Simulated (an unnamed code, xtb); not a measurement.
One start, two levels: [Cl4HSi2]+ (intended: bonds 4 Cl–Si, 1 H–Si, 1 Si–Si), torsions set: Cl1-Si2-Si4-Cl5 = 0 deg.

```xyz
7

Cl     1.6195     1.1555    -2.0239
Si     0.0504     0.9727    -0.8601
Cl    -1.2982     2.3866    -1.0342
Si    -0.1473    -0.8767     0.6849
Cl     1.4793    -1.9988     0.4827
Cl    -0.3391    -0.0832     2.4990
H     -1.3643    -1.5560     0.2517
```
Charge +1, spin multiplicity 1.

With GFN2-xTB in xtb 6.7.1 the first stationary point (very flat minimum (lowest mode 3 cm⁻¹; its symmetry is not resolved)) lies 0.21 kJ/mol below the start; the intended bonds are there; point group C1.

Q: What does PBE0/def2-TZVP, restricted as run in the unnamed code give from the same start?

A: The same connectivity: the first stationary point (very flat minimum (lowest mode 6 cm⁻¹; its symmetry is not resolved)) lies 4.51 kJ/mol below the start; the intended bonds are there; point group C1.
Distances (Å): Cl1–Si2 1.972, Si2–Cl3 1.974, Si2–Si4 2.400, Si4–Cl5 2.002, Si4–Cl6 2.009, Si4–H7 1.471; angles (°): Cl1–Si2–Cl3 115.4, Cl1–Si2–Si4 121.0, Cl3–Si2–Si4 123.5, Si2–Si4–Cl5 104.3, Si2–Si4–Cl6 100.8, Si2–Si4–H7 107.1, Cl5–Si4–Cl6 115.0, Cl5–Si4–H7 114.2, Cl6–Si4–H7 113.7.  Bonds are judged by distance (1.2 times the sum of covalent radii, 1.32 for bridging hydrogen, 1.5 where pieces are held stiffly; atoms across a flat four-ring of two O, N, S or halogen bridges, and doubly bridged s-block atoms, are not joined).
